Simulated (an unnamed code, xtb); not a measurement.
## Isomers of C6H7NOS in order of energy

4 gas-phase structures of C6H7NOS, from a drawn sample of its isomers (lower ones may exist). Each was relaxed with GFN2-xTB; where two conformers were screened, the lower at r2SCAN-D4/def2-SVP is listed:

A. `NCC1=CC(=S)C=CO1`, a singlet
B. `C=C1CC=C(C(N)=S)O1`, a singlet
C. `[H]/N=C\c1ccc(SC)o1`, a singlet
D. `CC(=S)Nc1ccco1`, a singlet

Which do you expect lowest at r2SCAN-D4/def2-SVP, and how would the others follow?

Calculated order at r2SCAN-D4/def2-SVP: D (0.000), B (0.376), A (0.501), C (0.667) eV.

Energies above the lowest of each column, in eV; the last columns are at PBE-D3(BJ)/def2-SVP geometries (a dash: not run or not comparable):

| structure | GFN2-xTB | HF/STO-3G | r2SCAN-D4/def2-SVP | PBE-D3(BJ)/def2-SVP | CCSD(T)/def2-SVP + ΔMP2/def2-TZVPP |
| --- | --- | --- | --- | --- | --- |
| D | 0.000 | 0.396 | 0.000 | 0.000 | 0.000 |
| B | 0.785 | 0.951 | 0.376 | 0.399 | 0.216 |
| A | 1.000 | 0.868 | 0.501 | 0.550 | 0.216 |
| C | 1.024 | 0.000 | 0.667 | 0.649 | – |

CCSD(T)/def2-SVP + ΔMP2/def2-TZVPP puts D lowest of those it was run on; HF/STO-3G picks C. Flexible structures stand in one conformer each, not always the lowest. Frequencies (GFN2-xTB) were run for A, B, D alone. ΔMP2 is the change of the MP2 energy from the smaller to the larger basis.

Over these structures GFN2-xTB departs from r2SCAN-D4/def2-SVP by 0.158 eV on average once a common shift is removed. The r2SCAN-D4/def2-SVP energy: about 3 s on a shared host (unnamed code).

Hardware used for the timed runs behind this: 4 threads of Arm Neoverse V1. The machines were shared with other jobs. The unnamed code was a development build.
